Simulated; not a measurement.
A geometry optimisation was started from the structure below. CH9NSi2 (intended: SMILES [SiH3]CN[SiH3]), all coordinates scaled by 0.85.

```xyz
13

Si     1.7215     0.6885    -0.1640
C      0.4341    -0.2444    -0.2013
N     -0.5514     0.3845     0.2208
Si    -1.8029    -0.4834     0.0963
H      2.7061     0.0545    -0.6002
H      1.5249     1.6967    -0.8759
H      1.9429     1.0450     1.0133
H      0.6002    -1.0084     0.3311
H      0.3004    -0.5057    -1.0997
H     -0.4353     0.5298     1.0904
H     -2.0095    -0.7517    -1.1070
H     -1.6457    -1.5432     0.7406
H     -2.7853     0.1377     0.5557
```
Charge 0, spin multiplicity 1.

Problem. What does the optimisation end at, by B3LYP (VWN5)/def2-TZVP, restricted?

Solution. After 17 energy evaluations the energy has fallen by 233.4 kcal/mol and the intended bonds are there. The end point (C1): minimum.

Final geometry:
Bonds (Å): Si1–C2 1.894, Si1–H5 1.485, Si1–H6 1.482, Si1–H7 1.486, C2–N3 1.465, C2–H8 1.100, C2–H9 1.095, N3–Si4 1.725, N3–H10 1.009, Si4–H11 1.484, Si4–H12 1.491, Si4–H13 1.482; angles (°): C2–Si1–H5 110.4, C2–Si1–H6 110.7, C2–Si1–H7 108.9, H5–Si1–H6 109.4, H5–Si1–H7 108.8, H6–Si1–H7 108.6, Si1–C2–N3 111.7, Si1–C2–H8 109.8, Si1–C2–H9 107.5, N3–C2–H8 113.0, N3–C2–H9 108.8, H8–C2–H9 105.8, C2–N3–Si4 123.7, C2–N3–H10 113.7, Si4–N3–H10 117.6, N3–Si4–H11 108.9, N3–Si4–H12 114.7, N3–Si4–H13 107.3, H11–Si4–H12 106.7, H11–Si4–H13 110.8, H12–Si4–H13 108.5.

Bonds are judged by distance (1.2 times the sum of covalent radii, 1.32 for bridging hydrogen, 1.5 where pieces are held stiffly; atoms across a flat four-ring of two O, N, S or halogen bridges, and doubly bridged s-block atoms, are not joined).
